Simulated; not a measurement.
A set of 12 reactions (substitution), with CCSD(T)/CBS values in kJ/mol:

```csv
reaction,ΔE
`NBOCF` + `[OH][AlH][OH]` → `[OH][AlH][O]CF` + `NBO`,-6.2
`C=CC([SiH3])=S` + NH₃ → `NC([SiH3])=S` + `C=C`,-23.0
`C=C=C(C)OC` + HI → `C=C=C(C)I` + CH₃OH,-36.8
`BCSC[SiH3]` + H–F → `FCSC[SiH3]` + BH₃,95.3
`C=[C]([AlH2])[GeH3]` + H₂Te → `C=[C]([GeH3])[TeH]` + `[AlH3]`,37.8
`O=C[SiH2]Br` + CH₃NH₂ → `CNC=O` + `[SiH3]Br`,-77.5
`[SnH3][CH2]C1=CC1` + H–F → `FCC1=CC1` + `[SnH4]`,88.5
`CBC(C)=S` + `CO[SiH](O)F` → `CO[SiH](F)OC` + `CBC=S`,89.4
`C[CH](C)[Ga]([SH])[SH]` + `OB(S)Cl` → `CC(C)OB(S)Cl` + `[SH][GaH][SH]`,50.6
`C=Cc1ccccc1` + `[OH][SnH3]` → `C=C[O][SnH3]` + `c1ccccc1`,36.5
`N=CCS` + CH₃SH → `CSCS` + `C=N`,19.4
`COC(O)C=O` + `N#CO` → `N#COC=O` + `COCO`,0.4
```

Computed with an electronic-structure code on PBE0-D4/def2-TZVP structures; ΔE is electronic, products minus reactants. CCSD(T)/CBS adds triple-zeta CCSD(T) − MP2 to the extrapolated MP2 energy (def2 sets, frozen cores). This one scheme is used for every species. Functionals use def2-TZVPP. B3LYP here is the variant with VWN-RPA as its local correlation; programs differ in this. def2 core potentials past Kr. For Br, Ga, Ge, I, Sn, Te outer-core shells are correlated without core-valence functions, which leaves a few kJ/mol of doubt a bond. Scalar relativity is left out up to krypton. One conformer a species, not always the lowest. Close contacts that the SMILES don't draw, and that count in the energies: S···B 2.24 Å in `CBC(C)=S`.

Give the mean, mean absolute and largest difference (level minus CCSD(T)/CBS, kJ/mol) for: PBE-D4, PBE0-D4, B3LYP-D4, ωB97M-V, B2PLYP, PBE0, HF/def2-TZVPP, SCS-MP2/def2-TZVPP, CCSD/def2-TZVPP, CCSD(T)/def2-TZVPP, HF/def2-QZVPP, MP2/def2-QZVPP, SCS-MP2/def2-QZVPP, MP2/CBS(def2). (Best estimate.)

The program gave:
```csv
level,mean,mean absolute,largest
PBE-D4,-4.8,7.1,-17.1
PBE0-D4,-3.1,6.8,-15.3
B3LYP-D4,-6.2,8.3,-21.1
ωB97M-V,-4.1,8.0,-21.9
B2PLYP,-5.4,7.7,-20.1
PBE0,-4.2,8.8,-22.2
HF/def2-TZVPP,-10.3,18.0,-45.5
SCS-MP2/def2-TZVPP,-2.5,3.3,-7.5
CCSD/def2-TZVPP,-1.8,5.4,-14.1
CCSD(T)/def2-TZVPP,-1.3,3.6,-9.7
HF/def2-QZVPP,-10.4,17.9,-44.8
MP2/def2-QZVPP,1.6,6.4,14.5
SCS-MP2/def2-QZVPP,-1.7,2.3,-6.1
MP2/CBS(def2),2.2,7.6,18.3
```

The largest T1 diagnostic in the set is 0.019, for `CBC=S` (customary mark 0.02).

CCSD(T)/CBS is a level of theory with its own doubt, and the functionals carry their triple-zeta basis error, so these figures describe this set and don't rank the functionals.

Wall-clock times of runs on species here (2 to 16 atoms): PBE-D4/def2-TZVPP single point (47 runs), 0.2 to 7.5 s each on 2 to 4 threads, plus one NVIDIA H100 GPU for 5 of the runs; B97M-V/def2-TZVPP single point (33 runs), 0.45 to 16 s each on 2 to 4 threads, plus one NVIDIA H100 GPU for 3 of the runs; PBE0-D4/def2-TZVP relaxation (47 runs), 0.76 to 90 s each on 2 to 4 threads, plus one NVIDIA H100 GPU for 5 of the runs; PBE0-D4/def2-TZVP vibrational analysis (31 runs), 1.2 s to 3.7 min each on 2 to 4 threads, plus one NVIDIA H100 GPU for 2 of the runs. They ran on various AMD EPYC, Arm Neoverse and Intel Xeon processors (where recorded). Some hosts and some GPUs were shared, so the times are rough. The program was a development build.
